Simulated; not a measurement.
Minus the highest occupied eigenvalue as an estimate of the ionisation energy, Fe to Fe19+. The LB94 potential has the -1/r tail that LDA and GGA lack but no energy functional. All-electron calculation, scalar-relativistic Kohn-Sham, LB94 model potential, spin-polarised, spherical densities, finite nucleus; open shells are filled with parallel spins first; Fermi nuclear charge, rms radius 3.7377 fm. Program: a radial shooting solver on a logarithmic mesh with Libxc functionals.

species	configuration	HOMO	-e(HOMO) (eV)	<r> (bohr)	IE, NIST (eV)	kind
Fe	[Ar] 3d6 4s2	4s down	8.376	2.93	7.902	exp.
Fe+	[Ar] 3d6 4s1	4s up	18.068	2.54	16.199	exp.
Fe2+	[Ar] 3d6	3d down	33.045	1.07	30.65	exp.
Fe3+	[Ar] 3d5	3d up	54.499	0.971	54.91	exp.
Fe4+	[Ar] 3d4	3d up	75.428	0.910	75.0	semi-emp.
Fe5+	[Ar] 3d3	3d up	98.408	0.860	98.99	exp.
Fe6+	[Ar] 3d2	3d up	123.27	0.817	124.97	exp.
Fe7+	[Ar] 3d1	3d up	149.90	0.779	151.06	exp.
Fe8+	[Ar]	3p	232.33	0.763	233.6	semi-emp.
Fe9+	[Ne] 3s2 3p5	3p down	261.11	0.745	262.1	semi-emp.
Fe10+	[Ne] 3s2 3p4	3p down	290.77	0.728	290.9	semi-emp.
Fe11+	[Ne] 3s2 3p3	3p up	325.83	0.716	331	semi-emp.
Fe12+	[Ne] 3s2 3p2	3p up	357.52	0.701	361	semi-emp.
Fe13+	[Ne] 3s2 3p1	3p up	390.01	0.686	392	semi-emp.
Fe14+	[Ne] 3s2	3s	458.04	0.679	456.2	exp.
Fe15+	[Ne] 3s1	3s up	493.27	0.669	489.31	semi-emp.
Fe16+	[Ne]	2p	1252.3	0.231	1263	semi-emp.
Fe17+	[He] 2s2 2p5	2p down	1347.5	0.226	1358	semi-emp.
Fe18+	[He] 2s2 2p4	2p down	1443.9	0.222	1460	semi-emp.
Fe19+	[He] 2s2 2p3	2p up	1567.5	0.217	1575.6	exp.

Reference values: NIST Atomic Spectra Database (exp. = measured, semi-emp. = semi-empirical, theory = theoretical value adopted there). Open shells are spherical and high-spin; term and fine-structure splittings are not resolved.

Timing: 20 timed runs behind this took 0.07 to 3.5 s of wall time each (median 0.1 s), on one thread (processor not recorded).
